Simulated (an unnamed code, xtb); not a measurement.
One start relaxed at several levels (xtb for GFN2-xTB, else the unnamed code in def2-TZVPD; the unnamed code runs restricted): [SiF3Cl2]−, start shape: square pyramidal, F at the apex, trans Cl/F, Cl/F.

```xyz
6

Si    -0.0758     0.0543    -0.0399
F      0.4258     1.1177     1.0794
F     -0.2639     1.0015    -1.3450
F     -1.6881     0.1068     0.1433
Cl    -0.1018    -1.7072     1.0245
Cl     1.7037    -0.5729    -0.8623
```
Charge -1, spin multiplicity 1.

The start has about Cs symmetry, which a relaxation tends to keep; saddle points are then followed down their imaginary modes, and whether a run stops on one can hang on numerical noise. Bonds are judged by distance (1.2 times the sum of covalent radii, 1.32 for bridging hydrogen, 1.5 where pieces are held stiffly; atoms across a flat four-ring of two O, N, S or halogen bridges, and doubly bridged s-block atoms, are not joined).

| level | first stationary point | lowering from it (kcal/mol) | final structure | point group | Cl–Si bonds (Å) | F–Si bonds (Å) | lowest mode (cm⁻¹) | rough cost (core-s, shared machine) |
|---|---|---|---|---|---|---|---|---|
| GFN2-xTB | first-order saddle, 47i cm⁻¹ | 1.1 | same bonds, trigonal bipyramidal, trans Cl/F | Cs | 2.077 to 2.183 | 1.628 to 1.653 | 64 | - |
| PBE-D3(BJ) | … | … | same bonds, trigonal bipyramidal, trans Cl/F | Cs | … | … | 95 | 500 |

Estimate the withheld PBE-D3(BJ) entries.


- PBE-D3(BJ), first stationary point: first-order saddle, 74i cm⁻¹
- PBE-D3(BJ), lowering from it (kcal/mol): 2.7
- PBE-D3(BJ), Cl–Si bonds (Å): 2.137 to 2.257
- PBE-D3(BJ), F–Si bonds (Å): 1.634 to 1.671

GFN2-xTB: Another start of this set ends 1.66 kcal/mol lower at this level (trigonal bipyramidal, trans F/F; that end against this one: Cl–Si 2.09 against 2.08/2.18 Å; sorted bond angles differing by up to 56°; C2v).
PBE-D3(BJ): Another start of this set ends 2.28 kcal/mol lower at this level (trigonal bipyramidal, trans Cl/Cl; that end against this one: Cl–Si 2.24 against 2.14/2.26 Å; F–Si 1.62 against 1.63/1.67 Å; sorted bond angles differing by up to 90°; D3h).
